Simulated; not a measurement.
Numerical settings for neutral seaborgium, [Rn] 5f14 6d4 7s2. All-electron calculation, scalar-relativistic Kohn-Sham, PBE, spin-polarised, spherical densities, finite nucleus; open shells are filled with parallel spins first (spin-orbit coupling, left out, can overturn this in heavy ions); Fermi nuclear charge, rms radius 5.97 fm (estimated from 0.836 A^(1/3) + 0.57 fm). Program: a radial shooting solver on a logarithmic mesh with Libxc functionals. The defaults (mesh step 0.008 in ln r, mesh end at 40 bohr or more with all orbitals vanishing there, Anderson mixing 0.5 over 9 steps, residual threshold near 1e-9 with the energy settled to 1e-9 hartree or 1e-11 of itself, here a cap of 74 iterations) give E = -40454.472 hartree and 6d at -4.385 eV in 15 iterations. Run on one thread of a shared host, so times are rough (Intel(R) Xeon(R) 6975P-C): 0.29 s of CPU time, 0.29 s wall, 15 iterations on 2440 mesh points. Changes against that run (0 stands for a change within the tolerance of the run):

| setting | iterations | converged | E (mhartree) | e(6d) (meV) | CPU (s) |
|---|---|---|---|---|---|
| mesh step in ln r 0.03 | 15 | yes | +0.0352 | 0 | 0.09 |
| mesh step in ln r 0.2 | 4 | no | diverged | - | 0.01 |
| mesh step in ln r 0.12 | 2 | no | diverged | - | 0.01 |
| mesh end (bohr) 3 | 14 | level above zero | +3.06e+03 | +2.14e+04 | 0.23 |
| mesh end (bohr) 1 | 14 | level above zero | +5.06e+05 | +9.99e+05 | 0.21 |
| residual threshold 0.001 | 10 | yes | +0.00128 | -1.61 | 0.23 |
| residual threshold 1e-13 | 30 | yes | 0 | 0 | 0.38 |
| mixing 0.2 | 18 | yes | 0 | 0 | 0.34 |
| linear mixing, mixing 0.5 | 31 | yes | 0 | 0 | 0.48 |
| linear mixing, mixing 0.05 | 74 | no | -108 | -39.6 | 1.4 |
| mixing history 20 | 20 | yes | 0 | 0 | 0.35 |
| iteration cap 8 | 8 | no | -0.00162 | +11.5 | 0.18 |

Settled on a wrong energy, with an occupied level pushed above zero by the early mesh end: mesh end (bohr) 3 (+3.06 hartree); mesh end (bohr) 1 (+506 hartree). Apart from these: no run marked as converged misses the energy by more than 1 mhartree. A mesh that ends early acts as a hard wall.
